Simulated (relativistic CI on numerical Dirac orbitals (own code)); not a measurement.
## Cn XXII: computed level list

Computed by Dirac-Coulomb-Breit CI, orbitals from a KLI potential per configuration, model QED (radiative potential, 1s self-energy scaled to tabulated hydrogen-like ionisation energies up to Z = 110 and extrapolated), unscaled Slater integrals (own radial code, finite nucleus).

Configurations in the expansion (outside the closed core [Xe] 4f14 5d10 6p6): 5f5 6s2, 5f7, 5f6 6s, 5f6 7s, 5f4 6s2 7s, 5f5 6s 7s, 5f3 6s2 7s2. Levels of other configurations are missing.

The lowest level is 5f5 6s2 4G°_5/2, with 36 % of that term; Hund's rules for 5f5 6s2 give 6H° with J = 5/2, of which the calculation keeps J, while another term leads.

```csv
No.,Configuration,Term,J,E (cm⁻¹),%,Next component (%),Lifetime (s)
1,5f5 6s2,4G°,5/2,0.0,36,22 6H°,
2,5f5 6s2,6H°,7/2,45464.1,48,34 4G°,2.44e-04
3,5f5 6s2,6H°,5/2,51223.4,32,15 4D°,2.79e-04
4,5f5 6s2,6F°,3/2,54404.0,36,36 4F°,4.71e-04
5,5f5 6s2,6F°,1/2,60724.3,46,33 4D°,6.00e-02
6,5f5 6s2,6H°,9/2,66228.5,37,16 4I°,2.88e-03
7,5f5 6s2,2L°,15/2,68024.0,27,22 4M°,
8,5f5 6s2,4I°,11/2,73215.8,23,18 6H°,1.08e-01
9,5f5 6s2,4I°,13/2,76488.1,21,20 4L°,1.37e-01
10,5f5 6s2,6F°,7/2,77484.3,28,18 4F°,1.06e-03
11,5f5 6s2,4G°,9/2,88298.5,17,16 2G°,2.78e-03
12,5f5 6s2,4P°,5/2,96148.3,21,19 6F°,5.75e-04
13,5f5 6s2,4G°,11/2,100205.0,28,20 2H°,5.02e-03
14,5f5 6s2,4P°,3/2,107180.9,29,23 6P°,3.00e-03
15,5f5 6s2,4I°,9/2,109055.9,27,23 6H°,1.17e-04
16,5f5 6s2,6F°,5/2,110051.1,28,24 6H°,9.81e-05
17,5f5 6s2,4F°,3/2,114594.5,51,32 6F°,1.51e-04
18,5f5 6s2,4M°,15/2,115100.6,34,30 4I°,2.75e-04
19,5f5 6s2,6H°,11/2,115409.9,38,32 4K°,2.29e-04
20,5f5 6s2,6H°,13/2,118353.9,36,34 4L°,3.04e-04
21,5f5 6s2,2P°,1/2,118513.3,57,37 6F°,1.53e-04
22,5f5 6s2,2G°,7/2,120294.1,26,24 4H°,1.55e-04
23,5f5 6s2,4M°,17/2,123486.7,55,19 4L°,3.22e-04
24,5f5 6s2,4G°,7/2,127088.3,40,13 6H°,2.33e-04
25,5f5 6s2,2D°,5/2,131208.8,21,17 2F°,1.76e-04
26,5f5 6s2,6F°,9/2,131223.9,30,25 4I°,2.79e-04
27,5f5 6s2,4H°,9/2,134030.7,31,27 4G°,4.16e-04
28,5f5 6s2,4L°,15/2,134265.4,50,23 4K°,4.81e-04
29,5f5 6s2,4P°,3/2,136517.0,35,14 2D°,3.36e-04
30,5f5 6s2,4M°,19/2,136563.3,34,34 2N°,2.65e-02
31,5f5 6s2,4H°,11/2,137852.9,24,23 4I°,5.87e-04
32,5f5 6s2,6P°,7/2,138563.2,30,29 4D°,8.52e-04
33,5f5 6s2,2N°,21/2,138632.4,46,30 2O°,1.17e+01
34,5f5 6s2,4K°,13/2,139637.4,49,26 2K°,5.31e-04
35,5f5 6s2,2M°,17/2,140015.3,49,28 2L°,1.62e-01
36,5f5 6s2,2K°,13/2,141474.2,30,30 4I°,4.54e-04
37,5f5 6s2,4G°,5/2,143736.6,37,35 4F°,3.74e-04
38,5f5 6s2,4F°,9/2,145168.1,24,20 2G°,2.39e-04
39,5f5 6s2,2I°,11/2,145356.7,26,25 6F°,3.09e-04
40,5f5 6s2,4G°,5/2,151280.1,36,28 6P°,1.56e-04
41,5f5 6s2,2K°,15/2,152133.7,38,24 4I°,6.89e-04
42,5f5 6s2,4D°,7/2,153194.3,21,18 4G°,2.50e-04
43,5f5 6s2,2H°,11/2,156289.6,42,20 4I°,3.29e-04
44,5f5 6s2,2D°,3/2,156918.6,25,18 4F°,3.54e-04
45,5f5 6s2,4H°,7/2,157740.8,22,21 2G°,9.53e-04
46,5f5 6s2,4F°,9/2,161367.0,27,19 2G°,7.27e-04
47,5f5 6s2,4I°,11/2,161414.3,25,23 2H°,2.91e-04
48,5f5 6s2,2D°,5/2,162786.9,34,33 4F°,6.48e-04
49,5f5 6s2,4G°,7/2,162928.3,31,20 2F°,2.18e-04
50,5f5 6s2,2I°,13/2,166012.5,32,21 4H°,4.14e-04
51,5f5 6s2,6H°,13/2,171190.3,35,15 4L°,1.27e-04
52,5f5 6s2,4D°,3/2,172269.5,40,16 4F°,1.00e-04
53,5f5 6s2,4I°,11/2,173088.5,28,21 2H°,9.67e-05
54,5f5 6s2,6H°,15/2,173147.1,35,21 4M°,1.21e-04
55,5f5 6s2,4P°,1/2,174381.3,56,31 4D°,1.39e-04
56,5f5 6s2,4G°,9/2,175725.9,26,21 2H°,1.33e-04
57,5f5 6s2,6P°,7/2,177976.2,25,18 4H°,2.22e-04
58,5f5 6s2,4G°,5/2,180832.6,40,31 4F°,8.13e-05
59,5f5 6s2,4K°,17/2,181576.1,55,26 4M°,2.28e-04
60,5f5 6s2,4H°,7/2,183330.6,33,15 4F°,8.80e-05
61,5f5 6s2,2G°,9/2,186016.2,33,22 4H°,1.21e-04
62,5f5 6s2,4G°,11/2,187730.5,15,15 4H°,2.05e-04
63,5f5 6s2,4H°,13/2,187975.8,24,23 2K°,1.91e-04
64,5f5 6s2,4M°,19/2,188529.5,57,27 2M°,1.95e-04
65,5f5 6s2,4K°,15/2,189136.9,50,22 4L°,2.01e-04
66,5f5 6s2,4F°,9/2,190464.1,20,20 2H°,1.39e-04
67,5f5 6s2,4D°,3/2,192462.8,31,19 4F°,1.01e-04
68,5f5 6s2,4P°,1/2,193216.5,62,25 4D°,1.09e-04
69,5f5 6s2,4K°,17/2,194011.1,31,26 2M°,2.82e-04
70,5f5 6s2,4G°,9/2,194305.2,26,20 2H°,1.94e-04
```

Energies count from the lowest computed level; ° marks odd parity; lifetimes are radiative, by E1, M1, E2, M2 decay to levels of this space only; some are left blank where a channel outside the calculation adds to the decay or the decay crosses a small, uncertain gap.

The mean weight of the leading LS term, summed over parents, in these 70 levels is 34 %, and that of the leading jj configuration (from the same eigenvectors) 80 %, so jj coupling describes them better and the LS labels are nominal.

At this charge energies of transitions that change n are usually good to better than 1 %, and those within a shell (Δn = 0) to a few per cent. Terms inside the open d or f shell come out 10 to 20 % too wide with unscaled integrals.

LS names give the leading component of a level, which can be under half, so a name can repeat, a term be missing and a line seem to break the LS rules.

The run behind this took 2.7 s of wall time on one thread (processor not recorded).
